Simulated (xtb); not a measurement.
xtb input (GFN2-xTB):

```bash
xtb mol.xyz --gfn 2 --sp --chrg -1 --uhf 1
```
mol.xyz:
```
2

Ge    -0.00000000    -0.00000000    -1.54512964
Te     0.00000000     0.00000000     0.95084901
```

Output:

```
-----------------------------------------------------------
     |                   =====================                   |
     |                           x T B                           |
     |                   =====================                   |
     |                         S. Grimme                         |
     |          Mulliken Center for Theoretical Chemistry        |
     |                    University of Bonn                     |
      -----------------------------------------------------------

   xtb is free software: you can redistribute it and/or modify it under
   the terms of the GNU Lesser General Public License as published by
   the Free Software Foundation, either version 3 of the License, or
   (at your option) any later version.

   xtb is distributed in the hope that it will be useful,
   but WITHOUT ANY WARRANTY; without even the implied warranty of
   MERCHANTABILITY or FITNESS FOR A PARTICULAR PURPOSE.  See the
   GNU Lesser General Public License for more details.

   Cite this work as:
   * C. Bannwarth, E. Caldeweyher, S. Ehlert, A. Hansen, P. Pracht,
     J. Seibert, S. Spicher, S. Grimme, WIREs Comput. Mol. Sci., 2020, 11,
     e01493. DOI: 10.1002/wcms.1493

   for GFN2-xTB:
   * C. Bannwarth, S. Ehlert and S. Grimme., J. Chem. Theory Comput., 2019,
     15, 1652-1671. DOI: 10.1021/acs.jctc.8b01176
   for GFN1-xTB:
   * S. Grimme, C. Bannwarth, P. Shushkov, J. Chem. Theory Comput., 2017,
     13, 1989-2009. DOI: 10.1021/acs.jctc.7b00118
   for GFN0-xTB:
   * P. Pracht, E. Caldeweyher, S. Ehlert, S. Grimme, ChemRxiv, 2019, preprint.
     DOI: 10.26434/chemrxiv.8326202.v1
   for GFN-FF:
   * S. Spicher and S. Grimme, Angew. Chem. Int. Ed., 2020, 59, 15665-15673.
     DOI: 10.1002/anie.202004239

   for ALPB and GBSA implicit solvation:
   * S. Ehlert, M. Stahn, S. Spicher, S. Grimme, J. Chem. Theory Comput.,
     2021, 17, 4250-4261. DOI: 10.1021/acs.jctc.1c00471

   for ddCOSMO and CPCM-X implicit solvation:
   * M. Stahn, S. Ehlert, S. Grimme, J. Phys. Chem. A,
     2023, XX, XXXX-XXXX. DOI: 10.1021/acs.jpca.3c04382

   for DFT-D4:
   * E. Caldeweyher, C. Bannwarth and S. Grimme, J. Chem. Phys., 2017,
     147, 034112. DOI: 10.1063/1.4993215
   * E. Caldeweyher, S. Ehlert, A. Hansen, H. Neugebauer, S. Spicher,
     C. Bannwarth and S. Grimme, J. Chem. Phys., 2019, 150, 154122.
     DOI: 10.1063/1.5090222
   * E. Caldeweyher, J.-M. Mewes, S. Ehlert and S. Grimme, Phys. Chem. Chem. Phys.
     2020, 22, 8499-8512. DOI: 10.1039/D0CP00502A

   for sTDA-xTB:
   * S. Grimme and C. Bannwarth, J. Chem. Phys., 2016, 145, 054103.
     DOI: 10.1063/1.4959605

   in the mass-spec context:
   * V. Asgeirsson, C. Bauer and S. Grimme, Chem. Sci., 2017, 8, 4879.
[...]
         4        2.0000            0.0492699               1.3407
         5        2.0000            0.0492699               1.3407
         6        0.5000            0.1301519               3.5416 (HOMO)
         7        0.5000            0.1301519               3.5416 (LUMO)
         8                          0.2737104               7.4480
         9                          0.4212149              11.4618
        10                          0.4212149              11.4618
        11                          0.4917982              13.3825
       ...                                ...                  ...
        18                          1.4018799              38.1471
      -------------------------------------------------------------
                  HL-Gap            0.0000000 Eh            0.0000 eV
             Fermi-level            0.1099314 Eh            2.9914 eV

 SCC (total)                   0 d,  0 h,  0 min,  0.003 sec
 SCC setup                      ...        0 min,  0.000 sec (  1.919%)
 Dispersion                     ...        0 min,  0.000 sec (  0.661%)
 classical contributions        ...        0 min,  0.000 sec (  0.357%)
 integral evaluation            ...        0 min,  0.000 sec (  9.464%)
 iterations                     ...        0 min,  0.003 sec ( 77.100%)
 molecular gradient             ...        0 min,  0.000 sec (  8.573%)
 printout                       ...        0 min,  0.000 sec (  1.718%)

         :::::::::::::::::::::::::::::::::::::::::::::::::::::
         ::                     SUMMARY                     ::
         :::::::::::::::::::::::::::::::::::::::::::::::::::::
         :: total energy              -5.084930879591 Eh    ::
         :: gradient norm              0.017857504597 Eh/a0 ::
         :: HOMO-LUMO gap              0.000000000000 eV    ::
         ::.................................................::
         :: SCC energy                -5.090143558376 Eh    ::
         :: -> isotropic ES            0.225791038949 Eh    ::
         :: -> anisotropic ES         -0.000563581262 Eh    ::
         :: -> anisotropic XC         -0.000348047192 Eh    ::
         :: -> dispersion             -0.001251777694 Eh    ::
         :: repulsion energy           0.005212678785 Eh    ::
         :: add. restraining           0.000000000000 Eh    ::
         :: total charge              -1.000000000000 e     ::
         :::::::::::::::::::::::::::::::::::::::::::::::::::::
Note: The following floating-point exceptions are signalling: IEEE_UNDERFLOW_FLAG IEEE_DENORMAL
normal termination of xtb

           -------------------------------------------------
          |                Property Printout                |
           -------------------------------------------------

    * Orbital Energies and Occupations

         #    Occupation            Energy/Eh            Energy/eV
      -------------------------------------------------------------
         1        2.0000           -0.3521518              -9.5825
         2        2.0000           -0.1146196              -3.1190
         3        2.0000            0.0349821               0.9519
         4        2.0000            0.0492699               1.3407
         5        2.0000            0.0492699               1.3407
         6        0.5000            0.1301519               3.5416 (HOMO)
         7        0.5000            0.1301519               3.5416 (LUMO)
         8                          0.2737104               7.4480
         9                          0.4212149              11.4618
        10                          0.4212149              11.4618
        11                          0.4917982              13.3825
        12                          0.4917982              13.3825
        13                          0.4991427              13.5824
        14                          0.4991427              13.5824
        15                          0.6236697              16.9709
        16                          0.6631795              18.0460
        17                          0.6631795              18.0460
        18                          1.4018799              38.1471
      -------------------------------------------------------------
                  HL-Gap            0.0000000 Eh            0.0000 eV
             Fermi-level            0.1099314 Eh            2.9914 eV

     #   Z          covCN         q      C6AA      α(0)
     1  32 Ge       0.948    -0.488   308.780    37.579
     2  52 Te       0.948    -0.512   472.882    40.527

 Mol. C6AA /au·bohr⁶  :       1539.034109
 Mol. C8AA /au·bohr⁸  :     149671.685442
 Mol. α(0) /au        :         78.106330

Wiberg/Mayer (AO) data.
largest (>0.10) Wiberg bond orders for each atom

 ---------------------------------------------------------------------------
     #   Z sym  total        # sym  WBO       # sym  WBO       # sym  WBO
 ---------------------------------------------------------------------------
     1  32 Ge   1.905 --     2 Te   1.905
     2  52 Te   1.905 --     1 Ge   1.905
 ---------------------------------------------------------------------------

Topologies differ in total number of bonds
Writing topology from bond orders to xtbtopo.mol

molecular dipole:
                 x           y           z       tot (Debye)
 q only:        0.000       0.000       0.504
   full:       -0.000       0.000       0.397       1.010
molecular quadrupole (traceless):
                xx          xy          yy          xz          yz          zz
 q only:        2.906       0.000       2.906       0.000       0.000      -5.812
  q+dip:        4.103       0.000       4.103      -0.000       0.000      -8.207
   full:        4.756      -0.000       4.756      -0.000       0.000      -9.513

           -------------------------------------------------
          | TOTAL ENERGY               -5.084930879591 Eh   |
          | GRADIENT NORM               0.017857504597 Eh/α |
          | HOMO-LUMO GAP               0.000000000000 eV   |
           -------------------------------------------------

------------------------------------------------------------------------
------------------------------------------------------------------------
 total:
 SCF:
```
